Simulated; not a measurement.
The numbers below are computed, except where a source is named.
Species: Fr4+. Configuration: [Hg] 6p3.

Level of theory: Dirac Kohn-Sham, PBEsol, spin-unpolarised, spherical densities, point nucleus; open shells are shared between the two j in proportion to 2j + 1 (a radial shooting solver on a logarithmic mesh with Libxc functionals).

Energy parts (Ry):
| part | energy |
|---|---|
| total | -48637.6268 |
| kinetic | 58032.4242 |
| electron-nucleus | -124007.8294 |
| Hartree | 18188.6078 |
| exchange-correlation | -850.8294 |

Orbitals (lengths in bohr, moments of r in powers of bohr; <r^-3> diverges for s and p1/2; r(90%) holds 90 % of the orbital's charge):
orbital,occ.,eigenvalue (Ry),r(90%),<1/r>,<r>,<r^-3>
1s1/2,2,-7439.506,0.0272,111.6,0.01479,-
2s1/2,2,-1362.047,0.0968,27.88,0.06145,-
2p1/2,2,-1310.868,0.0843,27.79,0.05011,-
2p3/2,4,-1097.079,0.0970,21.36,0.05967,28860
3s1/2,2,-338.1576,0.236,10.19,0.1598,-
3p1/2,2,-314.9916,0.228,10.09,0.1506,-
3p3/2,4,-266.4825,0.251,8.396,0.1679,6986
3d3/2,4,-229.1322,0.226,8.299,0.1453,1236
3d5/2,6,-219.0255,0.233,7.940,0.1505,980.4
4s1/2,2,-84.04554,0.502,4.350,0.3500,-
4p1/2,2,-73.81048,0.507,4.238,0.3496,-
4p3/2,4,-61.53028,0.557,3.653,0.3851,1781
4d3/2,4,-45.03893,0.572,3.467,0.3851,291.1
4d5/2,6,-42.75485,0.588,3.340,0.3960,225.2
4f5/2,6,-21.18841,0.618,3.044,0.3944,52.93
4f7/2,8,-20.62810,0.626,2.996,0.4001,49.87
5s1/2,2,-19.21450,1.06,1.878,0.7498,-
5p1/2,2,-15.45423,1.13,1.762,0.7883,-
5p3/2,4,-12.80966,1.24,1.548,0.8705,380.8
5d3/2,4,-7.38440,1.48,1.308,1.009,48.13
5d5/2,6,-7.01383,1.53,1.263,1.041,36.67
6s1/2,2,-4.84515,2.38,0.7817,1.681,-
6p1/2,1,-3.80873,2.67,0.6943,1.873,-
6p3/2,2,-3.36566,2.93,0.6221,2.060,64.03
6d3/2,0,-2.08632,3.85,0.4741,2.681,6.489
6d5/2,0,-2.03594,3.94,0.4629,2.744,5.065
5f5/2,0,-2.00515,2.96,0.6964,1.863,2.625
5f7/2,0,-1.97931,3.00,0.6837,1.893,2.432
7s1/2,0,-1.93776,4.77,0.3784,3.427,-
7p1/2,0,-1.60929,5.36,0.3377,3.842,-
7p3/2,0,-1.48615,5.74,0.3132,4.123,18.40

The highest occupied level is 6p3/2 at -45.792 eV. For comparison, the ionisation energy in NIST's Atomic Spectra Database is 50 eV (theoretical). In exact Kohn-Sham theory the highest level is minus the ionisation energy, but local and semilocal functionals leave it too shallow, through self-interaction and a potential that decays too fast; potentials with the right tail come closer. Summed over all electrons, <r^2> = 43.91 bohr^2, which gives a Langevin (diamagnetic) susceptibility term of -34.8 x 10^-6 cm^3/mol. The density falls to 0.001 e/bohr^3 at r = 3.56 bohr.

Beside tabulated values, note that spin-unpolarised runs miss the spin-polarisation part of the exchange energy of open shells.

Timing: the run behind this took 0.23 s on one thread (processor not recorded).
